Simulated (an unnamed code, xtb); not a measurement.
One start relaxed at several levels (xtb for GFN2-xTB, else the unnamed code in def2-TZVP; correlated levels with the program's default frozen cores; the unnamed code runs restricted): SiH2(CH3)2, start shape: tetrahedral.

```xyz
11

Si     0.1028     0.7433    -0.1164
H      0.5475     1.6861     0.8760
H     -0.1171     1.4274    -1.3635
C     -1.5149    -0.0613     0.4567
H     -2.1160    -0.3288    -0.4123
H     -1.2906    -0.9588     1.0329
H     -2.0697     0.6406     1.0794
C      1.4243    -0.5945    -0.3540
H      1.3874    -0.9645    -1.3786
H      2.4094    -0.1721    -0.1560
H      1.2370    -1.4174     0.3358
```
Charge 0, spin multiplicity 1.

MP2 started from a stationary point reached with PBE0/def2-TZVP. Bonds are judged by distance (1.2 times the sum of covalent radii, 1.32 for bridging hydrogen, 1.5 where pieces are held stiffly; atoms across a flat four-ring of two O, N, S or halogen bridges, and doubly bridged s-block atoms, are not joined).

```json
[
 {"level": "GFN2-xTB", "first stationary point": "minimum", "lowering from it (kcal/mol)": "0.0", "final structure": "same bonds, tetrahedral", "point group": "C2v", "C–Si bonds (Å)": "1.899", "C–H bonds (Å)": "1.086 to 1.087", "Si–H bonds (Å)": "1.470", "lowest mode (cm⁻¹)": "116", "rough cost (core-s, shared machine)": "-"},
 {"level": "PBE", "first stationary point": "minimum", "lowering from it (kcal/mol)": "0.0", "final structure": "same bonds, tetrahedral", "point group": "C2v", "C–Si bonds (Å)": "1.884", "C–H bonds (Å)": "1.099 to 1.100", "Si–H bonds (Å)": "1.500", "lowest mode (cm⁻¹)": "151", "rough cost (core-s, shared machine)": "100"},
 {"level": "PBE0", "first stationary point": "minimum", "lowering from it (kcal/mol)": "0.0", "final structure": "same bonds, tetrahedral", "point group": "C2v", "C–Si bonds (Å)": "1.873", "C–H bonds (Å)": "1.092 to 1.093", "Si–H bonds (Å)": "1.491", "lowest mode (cm⁻¹)": "155", "rough cost (core-s, shared machine)": "100"},
 {"level": "MP2", "first stationary point": "minimum", "lowering from it (kcal/mol)": "0.0", "final structure": "same bonds, tetrahedral", "point group": "C2v", "C–Si bonds (Å)": "1.875", "C–H bonds (Å)": "1.091 to 1.092", "Si–H bonds (Å)": "1.483", "lowest mode (cm⁻¹)": "159", "rough cost (core-s, shared machine)": "300 (from a pre-relaxed start)"}
]
```
